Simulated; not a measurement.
The numbers below are computed, except where a source is named.
Ionisation of neutral radon, [Rn], to [Hg] 6p5 as the strength of local exchange is varied. Code: a radial shooting solver on a logarithmic mesh with Libxc functionals. Model: scalar-relativistic Kohn-Sham, Slater X-alpha exchange (alpha = 2/3 is LDA exchange), no correlation, spin-polarised, spherical densities, finite nucleus; Fermi nuclear charge, rms radius 5.6915 fm.

alpha  E(Rn) (hartree)  exchange (hartree)  IE (eV)  -e of the level emptied (eV)  <r> of it (bohr)
0.561      -23462.6701           -334.1336    9.475                    5.746 (6p)             2.568
0.62       -23498.0764           -369.8411   10.059                    6.285 (6p)             2.532
0.632      -23505.2843           -377.1168   10.180                    6.396 (6p)             2.525
0.667      -23526.3203           -398.3631   10.536                    6.727 (6p)             2.504
0.82       -23618.5023           -491.6838   12.156                    8.244 (6p)             2.420
0.825      -23621.5210           -494.7457   12.211                    8.295 (6p)             2.418
1.05       -23757.7636           -633.3285   14.780                   10.741 (6p)             2.309

NIST Atomic Spectra Database: 10.749 eV (measured). The Delta-SCF value meets it near alpha = 0.69. Open shells are spherical and high-spin; term and fine-structure splittings are not resolved. Spin-orbit splitting is averaged out at the scalar-relativistic level.

Beside tabulated values, note that scalar-relativistic runs lack spin-orbit coupling.

Timing: 14 timed runs behind this needed 0.33 to 0.38 s of wall time each (median 0.36 s), on one thread (processor not recorded).
